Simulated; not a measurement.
Values are calculated unless marked as measured or tabulated.
All-electron atom: neutral thorium in [Rn] 6d2 7s1.75 7p0.25 (fractional occupations, a model configuration).

Level of theory: Dirac Kohn-Sham, PBE, spin-unpolarised, spherical densities, finite nucleus; open shells fill j = l - 1/2 first; Fermi nuclear charge, rms radius 5.7848 fm (a radial shooting solver on a logarithmic mesh with Libxc functionals).

Energy parts (hartree):
| part | energy |
|---|---|
| total | -26522.1151 |
| kinetic | 32071.9716 |
| electron-nucleus | -68063.3072 |
| Hartree | 9928.5305 |
| exchange-correlation | -459.3100 |

Orbitals (lengths in bohr, moments of r in powers of bohr; <r^-3> diverges for s and p1/2):
| orbital | occ. | eigenvalue (hartree) | <r^-3> | <r^4> | small-component weight |
|---|---|---|---|---|---|
| 1s1/2 | 2 | -4030.084 | - | 2.205e-07 | 1.21e-01 |
| 2s1/2 | 2 | -746.5654 | - | 0.00003025 | 2.84e-02 |
| 2p1/2 | 2 | -720.0325 | - | 0.00001738 | 2.85e-02 |
| 2p3/2 | 4 | -593.8886 | 32620 | 0.00003171 | 2.43e-02 |
| 3s1/2 | 2 | -187.0750 | - | 0.001078 | 9.71e-03 |
| 3p1/2 | 2 | -174.8718 | - | 0.0009164 | 9.67e-03 |
| 3p3/2 | 4 | -145.9819 | 8014 | 0.001421 | 8.44e-03 |
| 3d3/2 | 4 | -126.2519 | 1422 | 0.0009056 | 8.33e-03 |
| 3d5/2 | 6 | -120.3221 | 1108 | 0.001028 | 8.02e-03 |
| 4s1/2 | 2 | -47.01937 | - | 0.02218 | 3.49e-03 |
| 4p1/2 | 2 | -41.53095 | - | 0.02270 | 3.39e-03 |
| 4p3/2 | 4 | -34.08580 | 2086 | 0.03397 | 2.92e-03 |
| 4d3/2 | 4 | -25.23204 | 345.1 | 0.03627 | 2.71e-03 |
| 4d5/2 | 6 | -23.85458 | 261.9 | 0.04061 | 2.59e-03 |
| 4f5/2 | 6 | -12.24301 | 63.48 | 0.04570 | 2.25e-03 |
| 4f7/2 | 8 | -11.89186 | 59.57 | 0.04832 | 2.20e-03 |
| 5s1/2 | 2 | -10.34485 | - | 0.4178 | 1.09e-03 |
| 5p1/2 | 2 | -8.25159 | - | 0.5092 | 9.98e-04 |
| 5p3/2 | 4 | -6.54661 | 475.9 | 0.7680 | 8.41e-04 |
| 5d3/2 | 4 | -3.47116 | 64.00 | 1.363 | 6.56e-04 |
| 5d5/2 | 6 | -3.22007 | 47.97 | 1.543 | 6.22e-04 |
| 6s1/2 | 2 | -1.67385 | - | 10.01 | 2.67e-04 |
| 6p1/2 | 2 | -1.07107 | - | 16.37 | 2.13e-04 |
| 6p3/2 | 4 | -0.78426 | 77.43 | 27.25 | 1.68e-04 |
| 6d3/2 | 2 | -0.12702 | 5.029 | 227.5 | 6.83e-05 |
| 6d5/2 | 0 | -0.10801 | 3.542 | 291.2 | 6.10e-05 |
| 7s1/2 | 1.75 | -0.16443 | - | 540.8 | 3.73e-05 |
| 7p1/2 | 0.25 | -0.06551 | - | 1773 | 2.05e-05 |
| 7p3/2 | 0 | -0.04393 | 5.601 | 3347 | 1.48e-05 |

The highest occupied level is 7p1/2 at -1.783 eV. The configuration is held as typed, so some empty levels lie below it. Summed over all electrons, <r^2> = 112.7 bohr^2, which gives a Langevin (diamagnetic) susceptibility term of -89.2 x 10^-6 cm^3/mol. The density falls to 0.001 e/bohr^3 at r = 5.48 bohr.

Run time: the run behind this took 0.3 s of wall time on one thread (processor not recorded).
